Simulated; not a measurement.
`B[SiH2]OCC` + HBr → `B[SiH2]Br` + `CCO`  (ligand exchange at the Si–O bond)

Isolated molecules relaxed with PBE0-D4/def2-TZVP; ΔE leaves out vibrations. CCSD(T)/CBS is the MP2 limit (def2-TZVPP, def2-QZVPP) plus CCSD(T) − MP2 in def2-TZVPP, frozen cores. DFT in def2-TZVPP. B3LYP here is the variant with VWN-RPA as its local correlation; programs differ in this. For Br outer-core shells are correlated without core-valence functions, which leaves a few kJ/mol of doubt a bond. Scalar relativity is left out up to krypton. One conformer a species, not always the lowest.

| level | ΔE (kJ/mol) | difference from CCSD(T)/CBS |
| --- | --- | --- |
| LDA (SPW92) | -6.8 | 2.5 |
| PBE-D4 | -14.1 | -4.8 |
| revPBE-D4 | -12.6 | -3.3 |
| r2SCAN-D4 | -9.0 | 0.3 |
| PBE0-D4 | -15.3 | -6.0 |
| B3LYP-D4 | -3.8 | 5.5 |
| BLYP | -7.1 | 2.2 |
| r2SCAN | -10.3 | -1.0 |
| BHLYP | -6.5 | 2.8 |
| LC-ωPBE | -12.1 | -2.8 |
| MP2/def2-SVP | -6.4 | 2.9 |
| MP2/def2-TZVPP | -7.5 | 1.8 |
| CCSD/def2-TZVPP | -4.5 | 4.8 |
| CCSD(T)/def2-TZVPP | -4.4 | 4.9 |
| HF/def2-QZVPP | -6.2 | 3.1 |
| MP2/def2-QZVPP | -9.8 | -0.5 |
| CCSD(T)/CBS | -9.3 | 0 |

(1) What do rigid-rotor, harmonic-oscillator terms from PBE0-D4/def2-TZVP frequencies (298.15 K, 1 bar) make of the CCSD(T)/CBS value? (An estimate is asked.)

Largest T1 diagnostic among the species: 0.011.

## Answers

(1) The program gave: ΔZPE = +11.0 kJ/mol, ΔH = -0.4 kJ/mol, ΔS = 19 J/(mol·K), ΔG = -6.0 kJ/mol. Modes under 50 cm⁻¹ make the entropy rough.

The D4 term adds +3.8 kJ/mol with B3LYP and +2.5 kJ/mol with PBE0; it sums over pairs of atoms, weighted by their polarisabilities, and B3LYP, whose exchange is more repulsive, gets the larger term. At CCSD(T), def2-SVP lies +6.1 kJ/mol from the extrapolated value and def2-TZVPP +4.9 kJ/mol.

CCSD(T)/CBS has its own doubt, a few kJ/mol and more with outer-core shells, so smaller differences from it don't rank the levels.

Wall-clock times of runs on species here (2 to 14 atoms): revPBE-D4/def2-TZVPP single point (4 runs), 0.59 to 2.7 s each on 2 to 4 threads; CCSD(T)/def2-SVP single point (4 runs), 0.45 to 9 s each on 2 to 4 threads; PBE0-D4/def2-TZVPP single point (4 runs), 0.5 to 3.7 s each on 2 to 4 threads; CCSD(T)/def2-QZVPP single point, 6.5 s on 2 threads; MP2/def2-QZVPP single point (3 runs), 15 to 35 s each on 2 to 4 threads; PBE0-D4/def2-TZVP vibrational analysis (4 runs), 3.5 s to 3.8 min each on 2 to 4 threads. They ran on AMD EPYC 7R13 or Arm Neoverse V2 (where recorded). Some hosts were shared, and the program was a development build.
